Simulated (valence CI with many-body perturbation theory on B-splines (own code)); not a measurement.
# Md⁵¹⁺: calculated level list

Method: configuration interaction combined with many-body perturbation theory (CI+MBPT): four valence electrons over a frozen Dirac-Fock core [Kr] 4d10, radial functions for each j: 8 s, 8 p, 9 d, 9 f, 6 g, 3 h, 2 i, with the one-electron correlation potential Σ1 (screened to all orders), the two-electron term Σ2, the three-electron term Σ3, Breit, model QED; selected single and double excitations, second order for the rest (own B-spline code, finite nucleus).

The last digits are not significant, and no measured levels were compared; by estimate large intervals hold to a few tenths of a per cent, small ones and those within an open d or f shell to about a per cent. Core correlation moves these levels by up to 12000 cm⁻¹, and in measured spectra 5 to 20 % of such shifts remained as error; rates that hang on mixing are uncertain with them. Only levels of the ground parity were solved; by the run's estimate the other parity begins above the list, which can be wrong where configurations are misplaced.

Levels 46 to 62 of 62, with energies above the lowest level, (4f5/2^4) J=4. "Leading %" is the weight of the configuration and term that name the level; weights of strongly mixed levels are sums over their largest components and can fall short. In the jj column 3d3/2^4 stands for four electrons in 3d with j = 3/2.

| No. | Configuration | Term | J | E (cm⁻¹) | Leading % | Second component | g | Leading jj |
| --- | --- | --- | --- | --- | --- | --- | --- | --- |
| 46 | 4f4 | 3H | 5 | 503490 | 36 | 16 % 4f4 3G | 1.098 | 4f5/2^2 4f7/2^2 (86 %) |
| 47 | 4f4 | 5D | 2 | 506130 | 46 | 21 % 4f4 3F | 1.200 | 4f5/2^2 4f7/2^2 (92 %) |
| 48 | 4f4 | 3G | 4 | 508060 | 53 | 22 % 4f4 3H | 1.001 | 4f5/2^2 4f7/2^2 (95 %) |
| 49 | 4f4 | 3G | 3 | 509850 | 48 | 30 % 4f4 3F | 0.948 | 4f5/2^2 4f7/2^2 (91 %) |
| 50 | 4f4 | 5D | 3 | 512410 | 38 | 31 % 4f4 3F | 1.189 | 4f5/2^2 4f7/2^2 (90 %) |
| 51 | 4f4 | 1L | 8 | 518740 | 52 | 44 % 4f4 3K | 1.046 | 4f5/2^2 4f7/2^2 (99 %) |
| 52 | 4f4 | 5D | 0 | 524890 | 57 | 26 % 4f4 1S |  | 4f5/2^2 4f7/2^2 (94 %) |
| 53 | 4f4 | 3K | 7 | 529250 | 58 | 39 % 4f4 3I | 1.060 | 4f5/2^2 4f7/2^2 (98 %) |
| 54 | 4f4 | 3H | 5 | 552110 | 44 | 22 % 4f4 3G | 1.027 | 4f5/2^2 4f7/2^2 (88 %) |
| 55 | 4f4 | 3F | 3 | 554180 | 30 | 30 % 4f4 3G | 1.039 | 4f5/2^2 4f7/2^2 (90 %) |
| 56 | 4f4 | 1I | 6 | 556180 | 44 | 31 % 4f4 3I | 1.031 | 4f5/2^2 4f7/2^2 (93 %) |
| 57 | 4f4 | 3G | 4 | 562520 | 32 | 25 % 4f4 3F | 1.041 | 4f5/2^2 4f7/2^2 (91 %) |
| 58 | 4f4 | 3K | 7 | 567550 | 48 | 37 % 4f4 5I | 1.058 | 4f5/2 4f7/2^3 (95 %) |
| 59 | 4f4 | 3P | 2 | 568750 | 36 | 25 % 4f4 3D | 1.132 | 4f5/2^2 4f7/2^2 (88 %) |
| 60 | 4f4 | 3P | 1 | 578330 | 49 | 35 % 4f4 3D | 1.125 | 4f5/2^2 4f7/2^2 (89 %) |
| 61 | 4f4 | 5I | 8 | 582840 | 46 | 24 % 4f4 1L | 1.088 | 4f5/2 4f7/2^3 (92 %) |
| 62 | 4f4 | 3G | 4 | 600010 | 32 | 27 % 4f4 3H | 1.011 | 4f5/2^2 4f7/2^2 (58 %) |

Where two levels of one J and parity lie close, their mixing, g and order are uncertain.

Run time: the run behind this took 4.2 min of wall time on one thread of Arm Neoverse V1. The host was shared with other jobs, which can slow a run.
